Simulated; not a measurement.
Consider the redistribution: `CC[SiH]([AlH2])S` + `FB[SiH3]` → `CC[SiH2][AlH2]` + `FB[SiH2]S`.

Program: an electronic-structure code. Geometries: PBE0-D4/def2-TZVP. ΔE: electronic, gas phase. CCSD(T)/CBS adds triple-zeta CCSD(T) − MP2 to the extrapolated MP2 energy (def2 sets, frozen cores). Functionals use def2-TZVPP. B3LYP here is the variant with VWN-RPA as its local correlation; programs differ in this. Each species was taken in one conformer, which may not be the lowest. Close contacts that the SMILES don't draw, and that count in the energies: S···Al 2.51 Å in `CC[SiH]([AlH2])S`.

`CC[SiH]([AlH2])S`:

Cartesian coordinates in Å:
```
C 1.334 -0.919 -1.690
C -0.035 -0.806 -1.022
Si 0.090 -0.083 0.710
Al -0.583 2.123 1.356
S -2.078 0.115 1.435
H 1.250 -1.338 -2.695
H 2.007 -1.567 -1.121
H 1.818 0.057 -1.780
H -0.518 -1.786 -0.962
H -0.694 -0.164 -1.614
H 0.667 -1.103 1.634
H -1.139 3.040 0.187
H -0.336 2.598 2.848
H -1.783 -0.166 2.715
```

`FB[SiH3]`:

```xyz
7

F    -1.533   -0.936   -1.253
B    -1.155   -0.218   -0.211
Si    0.814    0.149    0.153
H    -2.038    0.200    0.492
H     1.138   -0.278    1.543
H     1.043    1.620    0.070
H     1.731   -0.538   -0.794
```

`CC[SiH2][AlH2]`:

Cartesian coordinates in Å:
```
C 0.098 1.649 0.605
C -0.474 0.982 -0.642
Si -0.810 -0.862 -0.404
Al 1.185 -2.158 0.218
H 1.057 1.206 0.890
H 0.268 2.717 0.450
H -0.577 1.545 1.458
H 0.213 1.102 -1.486
H -1.410 1.466 -0.939
H -1.851 -1.026 0.659
H -1.406 -1.433 -1.653
H 1.081 -3.711 0.552
H 2.623 -1.476 0.293
```

`FB[SiH2]S`:

Cartesian coordinates in Å:
```
F 0.203 -1.703 -1.449
B 0.618 -1.197 -0.299
Si -0.502 0.206 0.648
S 0.240 2.075 -0.124
H 1.705 -1.542 0.080
H -1.970 0.079 0.442
H -0.209 0.277 2.102
H -0.084 1.804 -1.400
```

Is it downhill or uphill in electronic energy at CCSD(T)/CBS, and by how much? (An estimate is asked.)

Computed: Uphill: ΔE = +20.1 kJ/mol.

What do these levels give: B3LYP-D4, ωB97M-V, B2PLYP, PBE, PBE0, CCSD/def2-TZVPP, CCSD(T)/def2-TZVPP, MP2/def2-QZVPP, SCS-MP2/def2-QZVPP, HF/CBS(def2), MP2/CBS(def2), CCSD/CBS(def2)? (Estimate.)

Computed: B3LYP-D4 18.7, ωB97M-V 25.3, B2PLYP 17.8, PBE 26.6, PBE0 23.6, CCSD/def2-TZVPP 16.2, CCSD(T)/def2-TZVPP 20.9, MP2/def2-QZVPP 23.0, SCS-MP2/def2-QZVPP 17.6, HF/CBS(def2) -2.7, MP2/CBS(def2) 22.9, CCSD/CBS(def2) 15.4 kJ/mol.

Largest T1 diagnostic among the species: 0.014.

The D4 term adds +3.8 kJ/mol with B3LYP and +2.0 kJ/mol with PBE0; it sums over pairs of atoms, weighted by their polarisabilities, and B3LYP, whose exchange is more repulsive, gets the larger term. From PBE to PBE0 (25 % exact exchange), in def2-TZVPP and without D4, ΔE moves by −3.0 kJ/mol.

Wall times of runs on species here (7 to 14 atoms): PBE0-D4/def2-TZVPP single point (4 runs), 1.2 to 6.5 s each on 2 to 4 threads; B3LYP-D4/def2-TZVPP single point (4 runs), 1.9 to 11 s each on 2 to 4 threads; wB97M-V/def2-TZVPP single point (4 runs), 4.2 to 23 s each on 2 to 4 threads; MP2/def2-QZVPP single point (4 runs), 8.5 to 49 s each on 2 to 4 threads; PBE0-D4/def2-TZVP vibrational analysis (2 runs), 35 s to 1.9 min each on 2 threads; CCSD(T)/def2-TZVPP single point (4 runs), 14 s to 19 min each on 2 to 4 threads. The processor was Arm Neoverse V1 (where recorded). Some hosts were shared, and the program was a development build.
